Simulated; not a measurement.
The numbers below are computed, except where a source is named.
The rubidium ion Rb2+, 35 electrons, occupied as [Ar] 3d10 4s1.5 4p5 5p0.5 (fractional occupations, a model configuration).

Code: a radial shooting solver on a logarithmic mesh with Libxc functionals. Model: Dirac Kohn-Sham, PBE, spin-unpolarised, spherical densities, point nucleus; open shells fill j = l - 1/2 first.

Energy parts (hartree):
total: -2979.53254
kinetic: 3064.50208
electron-nucleus: -7164.07117
Hartree: 1220.07487
exchange-correlation: -100.03832

Orbitals (lengths in bohr, moments of r in powers of bohr; <r^-3> diverges for s and p1/2; r(90%) holds 90 % of the orbital's charge):
[
 {"orbital": "1s1/2", "occ.": "2", "eigenvalue (hartree)": "-553.1975", "<r^-3>": "-", "<r>": "0.04029", "<r^2>": "0.002187", "r(90%)": "0.0721"},
 {"orbital": "2s1/2", "occ.": "2", "eigenvalue (hartree)": "-74.67840", "<r^-3>": "-", "<r>": "0.1775", "<r^2>": "0.03723", "r(90%)": "0.275"},
 {"orbital": "2p1/2", "occ.": "2", "eigenvalue (hartree)": "-67.81719", "<r^-3>": "-", "<r>": "0.1523", "<r^2>": "0.02846", "r(90%)": "0.249"},
 {"orbital": "2p3/2", "occ.": "4", "eigenvalue (hartree)": "-65.58319", "<r^-3>": "1566", "<r>": "0.1563", "<r^2>": "0.02987", "r(90%)": "0.255"},
 {"orbital": "3s1/2", "occ.": "2", "eigenvalue (hartree)": "-11.85338", "<r^-3>": "-", "<r>": "0.5102", "<r^2>": "0.2991", "r(90%)": "0.758"},
 {"orbital": "3p1/2", "occ.": "2", "eigenvalue (hartree)": "-9.39489", "<r^-3>": "-", "<r>": "0.5113", "<r^2>": "0.3057", "r(90%)": "0.778"},
 {"orbital": "3p3/2", "occ.": "4", "eigenvalue (hartree)": "-9.05898", "<r^-3>": "237.9", "<r>": "0.5217", "<r^2>": "0.3181", "r(90%)": "0.794"},
 {"orbital": "3d3/2", "occ.": "4", "eigenvalue (hartree)": "-4.75806", "<r^-3>": "31.80", "<r>": "0.5220", "<r^2>": "0.3335", "r(90%)": "0.850"},
 {"orbital": "3d5/2", "occ.": "6", "eigenvalue (hartree)": "-4.70094", "<r^-3>": "30.65", "<r>": "0.5257", "<r^2>": "0.3382", "r(90%)": "0.856"},
 {"orbital": "4s1/2", "occ.": "1.5", "eigenvalue (hartree)": "-1.98173", "<r^-3>": "-", "<r>": "1.406", "<r^2>": "2.242", "r(90%)": "2.06"},
 {"orbital": "4p1/2", "occ.": "2", "eigenvalue (hartree)": "-1.38412", "<r^-3>": "-", "<r>": "1.586", "<r^2>": "2.879", "r(90%)": "2.36"},
 {"orbital": "4p3/2", "occ.": "3", "eigenvalue (hartree)": "-1.34632", "<r^-3>": "26.90", "<r>": "1.615", "<r^2>": "2.985", "r(90%)": "2.40"},
 {"orbital": "5p1/2", "occ.": "0.5", "eigenvalue (hartree)": "-0.40816", "<r^-3>": "-", "<r>": "4.223", "<r^2>": "20.00", "r(90%)": "6.07"},
 {"orbital": "5p3/2", "occ.": "0", "eigenvalue (hartree)": "-0.40240", "<r^-3>": "4.121", "<r>": "4.279", "<r^2>": "20.52", "r(90%)": "6.15"}
]

The highest occupied level is 5p1/2 at -11.106 eV. The density falls to 0.001 e/bohr^3 at r = 3.91 bohr.

The run behind this took 0.14 s of wall time on one thread (processor not recorded).
